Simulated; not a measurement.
Results of a calculation; reference values are marked as such.
Species: Ho XLVIII. Configuration: [Ne] 3s2 3p5.75 3d2 4s0.25 (fractional occupations, a model configuration). Level of theory: scalar-relativistic Kohn-Sham, PBE, spin-unpolarised, spherical densities, finite nucleus; Fermi nuclear charge, rms radius 5.2022 fm (a radial shooting solver on a logarithmic mesh with Libxc functionals).

Unscreened Slater integrals over Kohn-Sham orbitals (eV). Empty in this configuration: 4p.

| integral | value |
|---|---|
| F0(4s,4s) | 59.156 |
| F0(4s,3d) | 74.135 |
| G2(4s,3d) | 7.0696 |
| F0(4s,3p) | 72.566 |
| G1(4s,3p) | 7.6211 |
| F0(4s,3s) | 72.239 |
| G0(4s,3s) | 5.8308 |
| F0(4s,4p) | 58.947 |
| G1(4s,4p) | 39.507 |
| F0(3d,3d) | 131.17 |
| F2(3d,3d) | 67.877 |
| F4(3d,3d) | 43.928 |
| F0(3d,3p) | 121.32 |
| F2(3d,3p) | 58.251 |
| G1(3d,3p) | 61.578 |
| G3(3d,3p) | 41.410 |
| F0(3d,3s) | 119.86 |
| G2(3d,3s) | 47.069 |
| F0(3d,4p) | 74.121 |
| F2(3d,4p) | 22.224 |
| G1(3d,4p) | 7.1111 |
| G3(3d,4p) | 7.2944 |
| F0(3p,3p) | 115.63 |
| F2(3p,3p) | 57.962 |
| F0(3p,3s) | 114.25 |
| G1(3p,3s) | 74.135 |
| F0(3p,4p) | 72.536 |
| F2(3p,4p) | 23.918 |
| G0(3p,4p) | 6.4892 |
| G2(3p,4p) | 7.8177 |
| F0(3s,3s) | 113.21 |
| F0(3s,4p) | 72.097 |
| G1(3s,4p) | 6.6470 |
| F0(4p,4p) | 58.783 |
| F2(4p,4p) | 30.334 |

Derived for the open shells (J is the average intra-shell exchange parameter used in DFT+U). 3p: J = F2/5 = 11.59 eV. 3d: Racah B = F2/49 - 5 F4/441 = 0.8872 eV, C = 35 F4/441 = 3.486 eV, C/B = 3.93, F4/F2 = 0.647, J = (F2 + F4)/14 = 7.986 eV.

Cost: the run behind this took 0.09 s of wall time on one thread (processor not recorded).
